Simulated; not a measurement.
C₂₄H₃₄N. Total charge 0; quartet. Geometry r2SCAN-D4/def2-SVP; atoms count from 1.

Cartesian coordinates in Å:
```
C -0.456 0.435 0.269
C -2.396 -3.018 1.893
C 0.955 2.506 0.547
C -0.386 -1.523 1.866
C -0.363 2.333 -1.389
C -1.735 -1.707 -0.137
C 0.605 4.598 -0.825
C 2.831 3.416 -0.817
C 1.517 3.243 -2.746
C 1.740 -2.251 0.604
C 0.295 -2.446 -1.540
C -0.356 -3.667 0.578
C 0.339 1.276 1.216
C -1.108 1.086 -0.909
C -0.068 3.329 -0.254
C -1.537 -2.063 2.731
C -2.923 -2.252 0.674
N -0.949 -0.812 0.716
C -1.528 -4.193 1.416
C 1.966 2.163 -0.573
C 0.512 -2.700 1.409
C 1.076 2.045 -1.880
C -0.874 -2.888 -0.648
C 1.867 4.266 -1.656
C 1.413 -1.814 -0.783
H -2.591 0.726 1.692
H -3.240 -3.396 2.496
H 1.440 3.113 1.332
H 0.211 -0.818 2.460
H -0.960 2.798 -2.193
H -2.115 -1.134 -0.994
H 0.877 5.275 0.004
H -0.119 5.145 -1.457
H 3.149 3.896 0.124
H 3.739 3.185 -1.400
H 0.724 3.577 -3.436
H 2.411 3.010 -3.349
H 2.282 -1.453 1.146
H 2.450 -3.111 0.578
H -0.065 -1.769 -2.337
H 0.661 -3.352 -2.078
H 0.270 -4.514 0.234
H -0.272 1.616 2.085
H 1.173 0.698 1.659
H -2.167 1.368 -0.696
H -1.162 0.392 -1.770
H -0.967 3.592 0.334
H -2.143 -1.216 3.095
H -1.124 -2.587 3.611
H -3.560 -1.409 0.991
H -3.533 -2.915 0.035
H -1.145 -4.759 2.284
H -2.135 -4.894 0.814
H 2.549 1.254 -0.351
H 0.859 -3.222 2.321
H 1.160 1.071 -2.389
H -1.538 -3.547 -1.239
H 2.324 5.190 -2.050
H 2.122 -1.174 -1.319
```

Single mean-field runs in def2-TZVP are fitted with def2-universal-jkfit. In the quartet geometry the species has come apart into loosely held pieces. At PBE0-D4/def2-TZVP a doublet of charge 0 lies 3.78 eV below the quartet, each at its own geometry.

(1) Estimate the Mulliken populations of the heavy atoms from the PBE0/def2-TZVP orbitals of the program.

(2) Where does the spin sit?

(3) And the Mayer bond orders between bonded heavy atoms (over 0.3)?

Results:

(1) 
```
atom  charge (e)  spin (α − β)
  C1       -0.36          0.77
  C2        0.07         -0.01
  C3       -0.03          0.01
  C4       -0.02         -0.02
  C5       -0.03          0.01
  C6       -0.02         -0.02
  C7       -0.25          0.00
  C8       -0.25          0.00
  C9       -0.25          0.00
 C10       -0.12         -0.09
 C11       -0.12         -0.09
 C12       -0.02         -0.01
 C13       -0.18         -0.08
 C14       -0.18         -0.08
 C15        0.01         -0.01
 C16       -0.30          0.02
 C17       -0.30          0.02
 N18        0.04          0.18
 C19       -0.22          0.00
 C20       -0.05          0.00
 C21       -0.07          0.04
 C22       -0.05          0.00
 C23       -0.07          0.04
 C24        0.03          0.00
 C25       -0.28          0.99
```
Mulliken values and Mayer orders depend strongly on the basis.

(2) Summed by element: C 1.51, N 0.18, H 1.31, of 3 unpaired in all. Largest on single atoms: C25 0.99, H26 0.97, C1 0.77.

(3) C1–C13 1.08 (1.50 Å); C1–C14 1.08 (1.50 Å); C1–N18 1.15 (1.41 Å); C2–C16 1.01 (1.53 Å); C2–C17 1.01 (1.53 Å); C2–C19 1.03 (1.54 Å); C3–C13 1.02 (1.53 Å); C3–C15 0.98 (1.54 Å); C3–C20 0.97 (1.55 Å); C4–C16 1.02 (1.54 Å); C4–N18 0.94 (1.46 Å); C4–C21 0.98 (1.55 Å); C5–C14 1.02 (1.53 Å); C5–C15 0.98 (1.54 Å); C5–C22 0.97 (1.55 Å); C6–C17 1.02 (1.54 Å); C6–N18 0.94 (1.46 Å); C6–C23 0.98 (1.55 Å); C7–C15 0.97 (1.55 Å); C7–C24 1.03 (1.55 Å); C8–C20 0.99 (1.54 Å); C8–C24 1.02 (1.53 Å); C9–C22 0.99 (1.54 Å); C9–C24 1.02 (1.53 Å); C10–C21 0.98 (1.54 Å); C10–C25 1.09 (1.49 Å); C11–C23 0.98 (1.54 Å); C11–C25 1.09 (1.49 Å); C12–C19 0.99 (1.53 Å); C12–C21 1.01 (1.54 Å); C12–C23 1.01 (1.54 Å); C20–C22 1.03 (1.59 Å).
